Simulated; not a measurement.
Reactions of C$_{2}$H$_{10}$BNSi, SMILES `CN(C)B[SiH3]`.

Computed with an electronic-structure code on PBE0-D4/def2-TZVP structures; ΔE is electronic, products minus reactants. CCSD(T)/CBS adds triple-zeta CCSD(T) − MP2 to the extrapolated MP2 energy (def2 sets, frozen cores). This one scheme is used for every species. Double bonds are as drawn, so ΔE can hold a change between cis and trans. DFT in def2-TZVPP. def2 core potentials past Kr. For I outer-core shells are correlated without core-valence functions, which leaves a few kJ/mol of doubt a bond. Each species was taken in one conformer, which may not be the lowest.

```csv
reaction,CCSD(T)/CBS(def2) (kcal/mol)
`CN(C)B[SiH3]` + `N[SiH3]` → `[SiH3]BN[SiH3]` + dimethylamine,6.4
`CN(C)B[SiH3]` + `F/C=C\I` → `CN(C)BF` + `[SiH3]/C=C/I`,-56.2
`CN(C)B[SiH3]` → `BN(C)[SiH2]C`,?
`CN(C)B[SiH3]` + `N[SiH2]F` → `BN(C)C` + `F[SiH2]N[SiH3]`,-16.5
`CN(C)B[SiH3]` + H₂O → `OB[SiH3]` + dimethylamine,?
`CN(C)B[SiH3]` + `C=[C]([AlH2])S` → `C=[C]([AlH2])SC` + `CNB[SiH3]`,-4.1
`CN(C)B[SiH3]` + `COCS` → `COCS[SiH3]` + `BN(C)C`,-17.7
```

Problem. Fill in the missing values. (An estimate is asked.)

Solution. The calculation gave: `CN(C)B[SiH3]` → `BN(C)[SiH2]C`: -28.8 kcal/mol; `CN(C)B[SiH3]` + H₂O → `OB[SiH3]` + dimethylamine: +7.3 kcal/mol.

Largest T1 diagnostic: 0.014, for `OB[SiH3]`.

Wall-clock times of runs on species here (3 to 15 atoms): PBE0-D4/def2-TZVPP single point (18 runs), 0.2 to 6 s each on 2 to 4 threads; PBE0-D4/def2-TZVP vibrational analysis (12 runs), 0.8 s to 5 min each on 2 to 4 threads, plus one NVIDIA H100 GPU for one of the runs. They ran on various AMD EPYC, Arm Neoverse and Intel Xeon processors (where recorded). Some hosts and some GPUs were shared, and the program was a development build.
